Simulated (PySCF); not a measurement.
Cards and structures have been mixed up. Pair them.

Structures:
1. `CCC/C(=C\[SiH3])C[SiH3]`
2. `CCC(=O)NCC(F)(F)F`
3. `F/C=C(\F)[C@H](F)[SiH3]`

Card P (geometry GFN2-xTB):
* Rotational constants A, B, C: 3.062, 0.612, 0.594 GHz
* 13C chemical shifts (computed TMS as zero) by class (GIAO PBE0/pcSseg-1): 174.0 (1 C), 133.7 (1 C), 43.9 (1 C), 31.1 (1 C), 10.2 (1 C) ppm
* HOMO energy (PBE0/pcSseg-1): -7.79 eV
* Isotropic shieldings of nuclei other than C and H, by class (GIAO PBE0/pcSseg-1): 148 (1 N), -73 (1 O), 262 (3 F) ppm

Card Q (geometry GFN2-xTB):
* Rotational constants A, B, C: 3.343, 1.283, 1.069 GHz
* Static isotropic polarisability (B3LYP/def2-SVPD): 67.7 au
* Strongest line among the 8 lowest singlet transitions (TDDFT B3LYP/def2-SVPD): S3 at 6.82 eV (182 nm, f = 0.274)
* Point group: C1
* HOMO energy (B3LYP/def2-SVPD): -7.21 eV

Card R (geometry GFN2-xTB):
- Rotational constants A, B, C: 1.270, 0.883, 0.573 GHz
- Point group: C1
- 13C chemical shifts (computed TMS as zero) by class (GIAO PBE0/pcSseg-1): 173.6 (1 C), 113.8 (1 C), 43.4 (1 C), 27.8 (1 C), 26.7 (1 C), 17.4 (1 C) ppm
- Dipole moment (PBE0/pcSseg-1): 1.36 D
- HOMO energy (PBE0/pcSseg-1): -6.95 eV

All species are isolated and taken at one optimised geometry, non-relativistic unless stated. Electronic properties by PySCF. NMR classes are plain means over equivalent atoms (diastereotopic ones count apart unless rotation or inversion swaps them), as if these changed places fast.

Question: Which card belongs to which structure?

Answer: P = 2, Q = 3, R = 1. What ties each card to its structure:
- 1 (card R), C6H16Si2, monoisotopic mass 144.1 u, 8 heavy atoms: 6 C in 6 classes; the least shielded carbon (173.6 ppm) is a fully substituted alkene carbon; an asymmetric top with C = 0.573 GHz, the lowest such constant on the cards; dipole 1.36 D.
- 2 (card P), C5H8F3NO, monoisotopic mass 155.1 u, 10 heavy atoms: 5 C in 5 classes; the least shielded carbon (174.0 ppm) is an amide carbonyl carbon; an asymmetric top with C = 0.594 GHz.
- 3 (card Q), C3H5F3Si, monoisotopic mass 126.0 u, 7 heavy atoms: an asymmetric top with C = 1.069 GHz, the highest such constant on the cards; polarisability 67.7 au for 64 electrons.

Wall time of the runs: PBE0/pcSseg-1 NMR shielding (2 runs, 18 to 24 atoms), 31 to 47 s each; TDDFT B3LYP/def2-SVPD (12 atoms), 49 s. They ran on one thread of Arm Neoverse N1 or Arm Neoverse V1 (where recorded). This isn't a like-for-like benchmark. Some hosts were shared with other jobs, which can slow a run.
